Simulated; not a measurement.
Reactions of CH$_{5}$AlBrN (`[CH3][Al]([NH2])[Br]`).

Isolated molecules relaxed with PBE0-D4/def2-TZVP; ΔE leaves out vibrations. CBS: MP2 limit from def2 TZ/QZ plus the TZ coupled-cluster correction, frozen cores. This one scheme is used for every species. Functionals use def2-TZVPP. For Br outer-core shells are correlated without core-valence functions, which leaves a few kJ/mol of doubt a bond. Scalar relativity is left out up to krypton. One conformer a species, not always the lowest.

| reaction | CCSD(T)/CBS(def2) (kJ/mol) |
| --- | --- |
| `[CH3][Al]([NH2])[Br]` + `CCC` → `C[CH](C)[Al]([CH3])[Br]` + NH₃ | 115 |
| `[CH3][Al]([NH2])[Br]` + `C=O` → `[CH3][Al]([NH2])[CH]=O` + HBr | 189 |
| `[CH3][Al]([NH2])[Br]` + `CC[Si]O` → `CC[Si]OC` + `[NH2][AlH][Br]` | 107 |
| `[CH3][Al]([NH2])[Br]` + `O[SiH2][SiH](O)F` → `CO[SiH2][SiH](O)F` + `[NH2][AlH][Br]` | 105 |
| `[CH3][Al]([NH2])[Br]` + HBr → `[NH2][Al]([Br])[Br]` + CH₄ | ? |

Q: Fill in the missing values. (Best estimate.)

A: the program gave: `[CH3][Al]([NH2])[Br]` + HBr → `[NH2][Al]([Br])[Br]` + CH₄: -162.0 kJ/mol.

Largest T1 diagnostic: 0.015, for `C=O`.

Wall times of runs on species here: PBE0-D4/def2-TZVP vibrational analysis (12 runs), 1.7 s to 3.2 min each. They ran on 2 to 4 threads of various AMD EPYC and Arm Neoverse processors (where recorded), plus one NVIDIA H100 GPU for one of the runs. Some shared hosts and GPUs; development build.
